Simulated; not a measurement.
Al IV, configuration [Ne].

All-electron calculation, non-relativistic Kohn-Sham, exchange-only B88, spin-polarised, spherical densities, point nucleus. Program: a radial shooting solver on a logarithmic mesh with Libxc functionals.

Energy parts (eV):
total: -6530.433
kinetic: 6530.433
electron-nucleus: -15268.820
Hartree: 2681.385
exchange: -473.430

Orbitals (lengths in bohr, moments of r in powers of bohr):
1s: occ. 2; eigenvalue (eV) -1543.165; <r^4> 0.0009895; <r^2> 0.01955; <r> 0.1205
2s: occ. 2; eigenvalue (eV) -140.7385; <r^4> 0.4087; <r^2> 0.4683; <r> 0.6255
2p: occ. 6; eigenvalue (eV) -102.8842; <r^4> 0.4606; <r^2> 0.4530; <r> 0.5981

The highest occupied level is 2p at -102.88 eV. Virial ratio -V/T = 2.00000. The electron density at the nucleus is 1402 e/bohr^3.

Cost: the run behind this took 0.11 s (wall time) on one thread (processor not recorded).
